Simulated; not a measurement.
`CC(C)[NH][In]([Cl])[Cl]` and `CC(C)[NH][InH][Cl]` differ in one atom or group.

PBE0-D4/def2-TZVP geometries, multiplicity 1. Each molecule was computed in one conformer, which needn't be the lowest.

Elements past krypton have def2 core potentials.

```
                                          property  `CC(C)[NH][In]([Cl])[Cl]`
size of the dipole moment (ωB97M-V/def2-TZVPP) / D                       3.57
                 HOMO energy (PBE/def2-TZVPP) / eV                      -6.00
                LUMO energy (PBE0/def2-TZVPP) / eV                      -1.91
             HOMO energy (ωB97M-V/def2-TZVPP) / eV                      -9.57
                HOMO energy (PBE0/def2-TZVPP) / eV                      -7.28
             HOMO–LUMO gap (B3LYP/def2-TZVPP) / eV                       4.85
```

**Question.** Give the same properties after the change, and the shifts. (Estimate.)

**Answer.** The calculation gave: 
```tsv
property	`CC(C)[NH][InH][Cl]`	shift
size of the dipole moment (ωB97M-V/def2-TZVPP) / D	3.41	-0.16
HOMO energy (PBE/def2-TZVPP) / eV	-5.53	0.47
LUMO energy (PBE0/def2-TZVPP) / eV	-1.12	0.79
HOMO energy (ωB97M-V/def2-TZVPP) / eV	-9.07	0.50
HOMO energy (PBE0/def2-TZVPP) / eV	-6.76	0.52
HOMO–LUMO gap (B3LYP/def2-TZVPP) / eV	5.19	0.34
```

With PBE0 the HOMO rises by 0.52 eV and the LUMO rises by 0.79 eV, so the gap widens by about 0.27 eV. PBE moves the HOMO by 0.47 eV and ωB97M-V by 0.50 eV. Dipoles are sizes alone; their direction can turn.

B3LYP here is the variant with VWN-RPA as its local correlation; programs differ in this.

Positive LUMOs are unbound, so they and the gaps depend on the basis.

Wall times of runs on species here (15 atoms): B97M-V/def2-TZVPP single point, 11 s; PBE0-D4/def2-TZVPP single point (2 runs), 11 to 12 s each; wB97M-V/def2-TZVPP single point (2 runs), 8.5 to 21 s each; PBE0-D4/def2-TZVP relaxation (2 runs), 53 to 61 s each; PBE0-D4/def2-TZVP vibrational analysis, 3.3 min. They ran on one NVIDIA H100 GPU, with 2 threads of AMD EPYC 7R13. The hosts and some GPUs were shared, so the times are rough. The program was a development build.
